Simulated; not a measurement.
All-electron atom: U I in [Rn] 5f3 6d1 7s2 (the NIST ground configuration). Calculated with a radial shooting solver on a logarithmic mesh with Libxc functionals: Dirac Kohn-Sham, PBE, spin-unpolarised, spherical densities, finite nucleus; open shells are shared between the two j in proportion to 2j + 1; Fermi nuclear charge, rms radius 5.8571 fm.

Unscreened Slater integrals over Kohn-Sham orbitals (hartree). Large and small components are both included.

integral,value
"F0(6d5/2,6d5/2)",0.26954
"F2(6d5/2,6d5/2)",0.13562
"F4(6d5/2,6d5/2)",0.087858
"F0(6d5/2,6d3/2)",0.27862
"F2(6d5/2,6d3/2)",0.14031
"G2(6d5/2,6d3/2)",0.13996
"G4(6d5/2,6d3/2)",0.090865
"F0(6d5/2,5f7/2)",0.34090
"F2(6d5/2,5f7/2)",0.11017
"F4(6d5/2,5f7/2)",0.059264
"G1(6d5/2,5f7/2)",0.077167
"G3(6d5/2,5f7/2)",0.053212
"G5(6d5/2,5f7/2)",0.038849
"F0(6d5/2,5f5/2)",0.34286
"F2(6d5/2,5f5/2)",0.10775
"F4(6d5/2,5f5/2)",0.057209
"G1(6d5/2,5f5/2)",0.071302
"G3(6d5/2,5f5/2)",0.049992
"G5(6d5/2,5f5/2)",0.036711
"F0(6d3/2,6d3/2)",0.28867
"F2(6d3/2,6d3/2)",0.14624
"F0(6d3/2,5f7/2)",0.36034
"F2(6d3/2,5f7/2)",0.12288
"G3(6d3/2,5f7/2)",0.061967
"G5(6d3/2,5f7/2)",0.045154
"F0(6d3/2,5f5/2)",0.36262
"F2(6d3/2,5f5/2)",0.12050
"G1(6d3/2,5f5/2)",0.084263
"G3(6d3/2,5f5/2)",0.058558
"F0(5f7/2,5f7/2)",0.60427
"F2(5f7/2,5f7/2)",0.29098
"F4(5f7/2,5f7/2)",0.18676
"F6(5f7/2,5f7/2)",0.13595
"F0(5f7/2,5f5/2)",0.61450
"F2(5f7/2,5f5/2)",0.29658
"F4(5f7/2,5f5/2)",0.19056
"G2(5f7/2,5f5/2)",0.29627
"G4(5f7/2,5f5/2)",0.19040
"G6(5f7/2,5f5/2)",0.13868
"F0(5f5/2,5f5/2)",0.62515
"F2(5f5/2,5f5/2)",0.30265
"F4(5f5/2,5f5/2)",0.19472

Cost: the run behind this took 0.29 s of wall time on one thread (processor not recorded).
